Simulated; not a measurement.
**Ligand exchange: SiH(NH2)2(SiH3) + B(CH3)2(SiH3) → SiH(NH2)(SiH3)2 + B(CH3)2(NH2)**

Species: SiH(NH2)2(SiH3), singlet; B(CH3)2(SiH3), singlet; SiH(NH2)(SiH3)2, singlet; B(CH3)2(NH2), singlet. The partners trade NH2 for SiH3: Si–NH2 and B–SiH3 bonds give way to Si–SiH3 and B–NH2.

Shapes, held fixed at every level: PBE0-D4/def2-TZVP. Flexible molecules stand in one conformer, not always the lowest. Programs: an electronic-structure code. The zero-point and thermal change to 298 K, harmonic and unscaled (PBE0-D4/def2-TZVP), is +6.2 kJ/mol.

```csv
level,kind,ΔH(298 K) (kJ/mol),less CCSD(T)/CBS estimate
HF/def2-SVP,Hartree–Fock,-102.5,-12.5
HF/def2-TZVPP,Hartree–Fock,-84.1,+5.9
r2SCAN-D4/def2-TZVPP,meta-GGA,-92.4,-2.4
r2SCAN0-D4/def2-TZVPP,global hybrid,-93.0,-3.0
MP2/def2-SVP,perturbation theory,-114.8,-24.8
CCSD(T)/def2-TZVPP,coupled cluster or CI,-92.9,-2.9
CCSD/def2-TZVPP,coupled cluster or CI,-91.3,-1.3
CCSD(T)/CBS estimate,coupled cluster or CI,-90.0,0.0
```

The highest level, CCSD(T)/CBS estimate, gives ΔH(298 K) = -90.0 kJ/mol; the levels span -114.8 to -84.1. The column of differences is taken from that level and isn't an error. No measured value is set beside it here. The CBS estimate extrapolates MP2 from def2-TZVPP and def2-QZVPP and adds CCSD(T) − MP2 in the triple-zeta set, cores frozen.

Time and hardware: 20 of the runs behind this (inputs of 12 to 13 atoms) took 1.3 s to 3.2 min of wall time each (median 6.3 s), on 2 to 4 threads of AMD EPYC 9R45 or Arm Neoverse V2 (where recorded). Some hosts were shared, so the times are rough. The program was a development build.
